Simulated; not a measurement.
The numbers below are computed, except where a source is named.
Species: Db11+. Configuration: [Rn] 5f8. Level of theory: Dirac Kohn-Sham, PBE, spin-unpolarised, spherical densities, finite nucleus; open shells fill j = l - 1/2 first; Fermi nuclear charge, rms radius 5.96 fm (estimated from 0.836 A^(1/3) + 0.57 fm) (a radial shooting solver on a logarithmic mesh with Libxc functionals).

Spin-orbit splittings of the eigenvalues, e(l+1/2) - e(l-1/2), with zeta = 2 splitting/(2l+1) and mean radii in bohr:

shell  occ.  splitting (eV)  zeta (eV)  <r> j=l-1/2  <r> j=l+1/2
2p        6            7571       5047      0.03592      0.04810
3p        6            1803       1202       0.1111       0.1328
3d       10           331.8      132.7       0.1136       0.1197
4p        6           500.8      333.8       0.2530       0.2935
4d       10           86.07      34.43       0.2859       0.2971
4f       14           24.62      7.035       0.2777       0.2829
5p        6           137.8      91.88       0.5252       0.6046
5d       10           20.77      8.309       0.6451       0.6692
5f        8           4.240      1.211       0.7834       0.7973
6p        6           33.49      22.33        1.085        1.240

The calculation behind this took 0.2 s on one thread (processor not recorded).
